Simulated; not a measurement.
Stepwise reaction of `CB(O)[SiH2][SiH3]` with hydrogen, as a gas-phase model of exchange steps in deposition or etching. ΔE in kJ/mol.

Computed with an electronic-structure code on PBE0-D4/def2-TZVP structures; ΔE is electronic, products minus reactants. CBS: MP2 limit from def2 TZ/QZ plus the TZ coupled-cluster correction, frozen cores. This one scheme is used for every species. Functionals use def2-TZVPP. B3LYP here is the variant with VWN-RPA as its local correlation; programs differ in this. One conformer a species, not always the lowest.

```
step                                         reaction  PBE-D4  B3LYP-D4  ωB97M-V  CCSD(T)/CBS
   1  `CB(O)[SiH2][SiH3]` + H₂ → `CB(O)[SiH3]` + SiH₄     3.0     -12.8    -16.6        -11.4
```

Task: Give the row of step 2, `CB(O)[SiH3]` + H₂ → `CBO` + SiH₄. (Estimate.)

Result: Computed: 
| step | reaction | PBE-D4 | B3LYP-D4 | ωB97M-V | CCSD(T)/CBS |
| --- | --- | --- | --- | --- | --- |
| 2 | `CB(O)[SiH3]` + H₂ → `CBO` + SiH₄ | -30.6 | -44.9 | -47.5 | -44.0 |

Task: By hand: ΔE of the 2 steps together at CCSD(T)/CBS.

Result: (-11.4) + (-44.0) = -55.4 kJ/mol, or -27.7 kJ/mol a step.

In ΔE each step is lower than the one before. All are downhill at CCSD(T)/CBS. PBE-D4 differs from CCSD(T)/CBS by 13.4 to 14.4 kJ/mol a step. Isolated molecules leave out the surface, adducts and barriers. Largest T1 diagnostic: 0.014.

Wall times of runs on species here (2 to 14 atoms): PBE0-D4/def2-TZVPP single point (5 runs), 0.05 to 3.8 s each on 2 to 4 threads; PBE0-D4/def2-TZVP vibrational analysis (4 runs), 0.15 s to 3.1 min each on 2 threads. They ran on Intel Xeon Platinum 8259CL or Intel Xeon Platinum 8488C (where recorded). Some hosts were shared with other jobs. The program was a development build.
